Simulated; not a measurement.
H2Be, charge -1, doublet, at the geometry of the source list (a state made from the parent by changing its charge; the spin is typed, not shown lowest) (a gas-phase anion, which may not be bound at this level).

Here is a job for the program.
Input:
```yaml
crystal:
  periodic: [false, false, false]
  atoms:
    - {symbol: Be, position_ang: [0.00000000, 0.00000000, 0.00000000]}
    - {symbol: H, position_ang: [0.53390000, -0.70850000, 0.92260000]}
    - {symbol: H, position_ang: [-0.53390000, 0.70850000, -0.92260000]}
basis:
  gaussian:
    orbitals: 6-311+G_2d_p_.json
hamiltonian:
  xc: pbe0
total_charge: -1
magnetization: {spin_polarized: true, initial_magnetization: 1}
```
The basis file holds 6-311+G(2d,p) in the JSON format of the Basis Set Exchange.

### Question
Give the number of basis functions at the level the program with PBE0/6-311+G(2d,p).

### Answer
39

### Question
Estimate the <S^2> that PBE0/6-311+G(2d,p) returns for this input.

### Answer
0.751

### Question
Predict the total energy from PBE0/6-311+G(2d,p).

### Answer
-15.8570 Eh

A gas-phase anion may not be bound at this level; its values then depend on the basis.
